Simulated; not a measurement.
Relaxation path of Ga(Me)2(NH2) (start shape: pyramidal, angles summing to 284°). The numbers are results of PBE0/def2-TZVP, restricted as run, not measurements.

```xyz
12

Ga     0.1927     0.0043     1.1265
C     -0.6697    -1.4896     0.0487
H      0.0911    -2.1357    -0.3961
H     -1.2912    -1.0911    -0.7561
H     -1.2964    -2.1096     0.6935
C     -0.6696     1.4978     0.0489
H     -0.2530     1.5353    -0.9605
H     -0.4914     2.4666     0.5212
H     -1.7484     1.3472    -0.0401
N      1.7426     0.0043     0.1581
H      2.0745     0.7769    -0.4063
H      2.3188    -0.8062    -0.0378
```
Charge 0, spin multiplicity 1.

Energy above the end point at the optimiser's evaluations (trial steps that it rejected included):

```
evaluation | kcal/mol
        1 | ############################## 56.36
        3 | ########### 21.07
        5 | ### 5.97
        8 |  0.14
       10 |  0.11
       12 |  0.11
       14 |  0.12
       16 |  0.10
       19 |  0.09
       21 |  0.08
       23 |  0.06
       25 |  0.04
       28 |  0.02
       30 |  0.02
       32 |  0.01
       34 |  0.00
       36 |  0.00
       39 |  0.00
       41 |  0.00
       43 |  0.00
```

Distances along the way (Å):

```csv
evaluation,Ga1–C2,Ga1–C6,N10–H12
1,2.03,2.03,1.01
9,1.97,1.97,1.01
17,1.97,1.97,1.01
26,1.97,1.97,1.01
34,1.97,1.97,1.01
43,1.97,1.97,1.01
```

Outcome: the intended bonds are there, in a shape that is trigonal planar; minimum (C2v).
